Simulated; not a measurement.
Reactions of `[F][Hf]([F])([SH])[Cl]`.

Gas-phase electronic energies from the program, PBE0-D4/def2-TZVP geometries. CCSD(T)/CBS is the MP2 limit (def2-TZVPP, def2-QZVPP) plus CCSD(T) − MP2 in def2-TZVPP, frozen cores. This one scheme is used for every species. Functionals use def2-TZVPP. B3LYP here is the variant with VWN-RPA as its local correlation; programs differ in this. def2 core potentials past Kr. For Br, Ge, Hf, In, Ti outer-core shells are correlated without core-valence functions, which leaves a few kJ/mol of doubt a bond. Scalar relativity is left out up to krypton. One conformer a species, not always the lowest.

| reaction | CCSD(T)/CBS(def2) (kJ/mol) |
| --- | --- |
| `[F][Hf]([F])([SH])[Cl]` + `[NH2][In]([F])[Br]` → `[F][Hf]([F])([Cl])[Br]` + `[NH2][In]([F])[SH]` | ? |
| `[F][Hf]([F])([SH])[Cl]` + `C[C](F)(F)[GeH3]` → `[F][Hf]([F])([F])[SH]` + `C[C](F)(Cl)[GeH3]` | -16 |
| `[F][Hf]([F])([SH])[Cl]` + `[F][Ti]([F])([SH])[SH]` → `[F][Hf]([F])([F])[Cl]` + `[F][Ti]([SH])([SH])[SH]` | ? |
| `[F][Hf]([F])([SH])[Cl]` + `C#CO` → `[OH][Hf]([F])([SH])[Cl]` + `C#CF` | 79 |
| `[F][Hf]([F])([SH])[Cl]` + `[CH3][Al]([CH3])[Cl]` → `[CH3][Hf]([F])([F])[Cl]` + `[CH3][Al]([SH])[Cl]` | 8 |
| `[F][Hf]([F])([SH])[Cl]` + `O=CO` → `[OH][Hf]([F])([SH])[Cl]` + `O=CF` | 65 |
| `[F][Hf]([F])([SH])[Cl]` + `[SiH3]OB(S)Cl` → `[F][Hf]([F])([SH])[SH]` + `[SiH3]OB(Cl)Cl` | 50 |
| `[F][Hf]([F])([SH])[Cl]` + `O[Si]1(F)CO1` → `[OH][Hf]([F])([F])[SH]` + `F[Si]1(Cl)CO1` | ? |
| `[F][Hf]([F])([SH])[Cl]` + CH₄ → `[CH3][Hf]([F])([F])[Cl]` + H₂S | 130 |

Question: Fill in the missing values. (An estimate is asked.)

Answer: the program gave: `[F][Hf]([F])([SH])[Cl]` + `[NH2][In]([F])[Br]` → `[F][Hf]([F])([Cl])[Br]` + `[NH2][In]([F])[SH]`: -28.4 kJ/mol; `[F][Hf]([F])([SH])[Cl]` + `[F][Ti]([F])([SH])[SH]` → `[F][Hf]([F])([F])[Cl]` + `[F][Ti]([SH])([SH])[SH]`: -24.1 kJ/mol; `[F][Hf]([F])([SH])[Cl]` + `O[Si]1(F)CO1` → `[OH][Hf]([F])([F])[SH]` + `F[Si]1(Cl)CO1`: +39.7 kJ/mol.

Largest T1 diagnostic: 0.028, for `[F][Ti]([SH])([SH])[SH]`, so its coupled-cluster energy is less sure.

Wall times of runs on species here (3 to 11 atoms): PBE0-D4/def2-TZVPP single point (26 runs), 0.25 to 8.1 s each on 2 to 4 threads; CCSD(T)/def2-QZVPP single point (7 runs), 4.8 s to 8 min each on 2 to 4 threads, plus one NVIDIA H100 GPU for 2 of the runs; PBE0-D4/def2-TZVP relaxation (26 runs), 0.6 to 78 s each on 2 to 4 threads, plus one NVIDIA H100 GPU for 4 of the runs; PBE0-D4/def2-TZVP vibrational analysis (22 runs), 1.7 s to 3.2 min each on 2 to 4 threads, plus one NVIDIA H100 GPU for 2 of the runs. They ran on various AMD EPYC, Arm Neoverse and Intel Xeon processors (where recorded). Some hosts and some GPUs were shared with other jobs. The program was a development build.
